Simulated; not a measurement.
Reactions of CH$_{8}$Ge$_{2}$ (`[CH3][GeH2][GeH3]`).

Computed with an electronic-structure code on PBE0-D4/def2-TZVP structures; ΔE is electronic, products minus reactants. CBS: MP2 limit from def2 TZ/QZ plus the TZ coupled-cluster correction, frozen cores. This one scheme is used for every species. Functionals use def2-TZVPP. For Ga, Ge, Se outer-core shells are correlated without core-valence functions, which leaves a few kJ/mol of doubt a bond. Scalar relativity is left out up to krypton. Each species was taken in one conformer, which may not be the lowest.

```json
{"reaction": "`[CH3][GeH2][GeH3]` + `F[SiH](F)[SeH]` → `[CH3][GeH2][SeH]` + `F[SiH](F)[GeH3]`", "MP2/CBS(def2) (eV)": "0.32", "PBE-D4 (eV)": "0.25", "CCSD/CBS(def2) (eV)": "0.29", "PBE0-D4 (eV)": "0.26", "CCSD(T)/CBS(def2) (eV)": "0.29"}
{"reaction": "`[CH3][GeH2][GeH3]` + `C[SiH](C)C#N` → `C[SiH]([GeH3])C#N` + `[CH3][GeH2][CH3]`", "MP2/CBS(def2) (eV)": "0.35", "PBE-D4 (eV)": "0.33", "CCSD/CBS(def2) (eV)": "0.36", "PBE0-D4 (eV)": "0.35", "CCSD(T)/CBS(def2) (eV)": "0.34"}
{"reaction": "`[CH3][GeH2][GeH3]` + `CCN` → `NC[CH2][GeH3]` + `[CH3][GeH3]`", "MP2/CBS(def2) (eV)": "0.48", "PBE-D4 (eV)": "0.59", "CCSD/CBS(def2) (eV)": "0.50", "PBE0-D4 (eV)": "0.58", "CCSD(T)/CBS(def2) (eV)": "0.49"}
{"reaction": "`[CH3][GeH2][GeH3]` + `CBN([SiH3])[SiH3]` → `[SiH3][N]([SiH3])[GeH3]` + `C[BH][GeH2][CH3]`", "MP2/CBS(def2) (eV)": "1.54", "PBE-D4 (eV)": "1.64", "CCSD/CBS(def2) (eV)": "1.51", "PBE0-D4 (eV)": "1.62", "CCSD(T)/CBS(def2) (eV)": "1.53"}
{"reaction": "`[CH3][GeH2][GeH3]` + `CCSCN` → `NC[S][GeH3]` + `C[CH2][GeH2][CH3]`", "MP2/CBS(def2) (eV)": "-0.42", "PBE-D4 (eV)": "-0.29", "CCSD/CBS(def2) (eV)": "-0.38", "PBE0-D4 (eV)": "-0.32", "CCSD(T)/CBS(def2) (eV)": "-0.38"}
{"reaction": "`[CH3][GeH2][GeH3]` + `[SiH3][GeH3]` → `[GeH3][SiH2][GeH2][GeH3]` + CH₄", "MP2/CBS(def2) (eV)": "-0.52", "PBE-D4 (eV)": "-0.60", "CCSD/CBS(def2) (eV)": "-0.49", "PBE0-D4 (eV)": "-0.59", "CCSD(T)/CBS(def2) (eV)": "-0.52"}
{"reaction": "`[CH3][GeH2][GeH3]` + `OC(F)(F)F` → `FC(F)(F)[O][GeH3]` + `[CH3][GeH3]`", "MP2/CBS(def2) (eV)": "-0.01", "PBE-D4 (eV)": "0.10", "CCSD/CBS(def2) (eV)": "-0.01", "PBE0-D4 (eV)": "0.09", "CCSD(T)/CBS(def2) (eV)": "-0.01"}
{"reaction": "`[CH3][GeH2][GeH3]` + `O[SiH2]O` → `O[SiH2][O][GeH3]` + `[CH3][GeH3]`", "MP2/CBS(def2) (eV)": "-0.03", "PBE-D4 (eV)": "0.10", "CCSD/CBS(def2) (eV)": "-0.05", "PBE0-D4 (eV)": "0.06", "CCSD(T)/CBS(def2) (eV)": "-0.03"}
{"reaction": "`[CH3][GeH2][GeH3]` + `C[SiH2][NH][AlH2]` → `C[SiH2][N](C)[AlH2]` + `[GeH3][GeH3]`", "MP2/CBS(def2) (eV)": "0.84", "PBE-D4 (eV)": "0.72", "CCSD/CBS(def2) (eV)": "0.81", "PBE0-D4 (eV)": "0.74", "CCSD(T)/CBS(def2) (eV)": "0.80"}
{"reaction": "`[CH3][GeH2][GeH3]` + `C[SiH2][GaH2]` → `C[SiH]([GaH2])[GeH2][GeH3]` + CH₄", "MP2/CBS(def2) (eV)": "-0.59", "PBE-D4 (eV)": "-0.66", "CCSD/CBS(def2) (eV)": "-0.53", "PBE0-D4 (eV)": "-0.63", "CCSD(T)/CBS(def2) (eV)": "-0.57"}
```

Largest T1 diagnostic: 0.012, for `C[SiH]([GeH3])C#N`.

Wall-clock times of runs on species here (5 to 16 atoms): PBE-D4/def2-TZVPP single point (28 runs), 0.3 to 7 s each on 2 to 4 threads, plus one NVIDIA H100 GPU for 3 of the runs; PBE0-D4/def2-TZVPP single point (28 runs), 0.25 to 9.5 s each on 2 to 4 threads, plus one NVIDIA H100 GPU for 3 of the runs; PBE0-D4/def2-TZVP relaxation (28 runs), 0.85 s to 2.6 min each on 2 to 4 threads, plus one NVIDIA H100 GPU for 3 of the runs; CCSD(T)/def2-TZVPP single point (28 runs), 0.55 s to 16 min each on 2 to 4 threads, plus one NVIDIA H100 GPU for 5 of the runs; PBE0-D4/def2-TZVP vibrational analysis (23 runs), 1.7 s to 5.5 min each on 2 to 4 threads, plus one NVIDIA H100 GPU for 3 of the runs. They ran on various AMD EPYC, Arm Neoverse and Intel Xeon processors (where recorded). Some hosts and some GPUs were shared with other jobs. The program was a development build.
